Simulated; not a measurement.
All-electron atom: Al10+ in [He] 2s1 (the NIST ground configuration). Calculated with a radial shooting solver on a logarithmic mesh with Libxc functionals: scalar-relativistic Kohn-Sham, LDA (Slater exchange, Perdew-Wang correlation), spin-polarised, spherical densities, finite nucleus; open shells are filled with parallel spins first; Fermi nuclear charge, rms radius 3.061 fm.

Unscreened Slater integrals over Kohn-Sham orbitals (hartree). They are taken over the spin-up orbitals.

integral     value
F0(2s,2s)   1.7704
F0(2s,1s)   2.4747
G0(2s,1s)  0.24308
F0(1s,1s)   7.8720

Cost: the run behind this took 0.06 s of wall time on one thread (processor not recorded).
